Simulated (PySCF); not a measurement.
## At⁺ (astatine, charge +1) across methods

[Xe] 4f14 5d10 6s1 6p5, high-spin 3P determinant (an excited configuration). Calculation: PySCF 2.14, in ANO-RCC-VTZP (8s7p5d3f2g, 93 functions); the spin-free X2C one-electron Hamiltonian (Gaussian nucleus).

```tsv
method	E (hartree)	mean ε 6s α (eV)	mean ε 6p α (eV)	mean ε 6p β (eV)	Σ⟨r²⟩ (bohr²)	⟨S²⟩
LDA	-22858.31	-29.553	-15.939	-14.783	65.49	2.002
r2SCAN	-22871.79	-30.285	-16.304	-14.635	65.63	2.009
UHF	-22865.32535	-37.403	-20.327	-16.641	66.65	2.020
PBE0	-22871.58	-31.579	-17.143	-15.368	65.62	2.005
```

Problem. Estimate the same row for PBE.

Solution. E (hartree) = -22871.95; mean ε 6s α (eV) = -29.316; mean ε 6p α (eV) = -15.811; mean ε 6p β (eV) = -14.541; Σ⟨r²⟩ (bohr²) = 65.62; ⟨S²⟩ = 2.004.

Spin-orbit coupling, absent here, splits the open shell strongly.
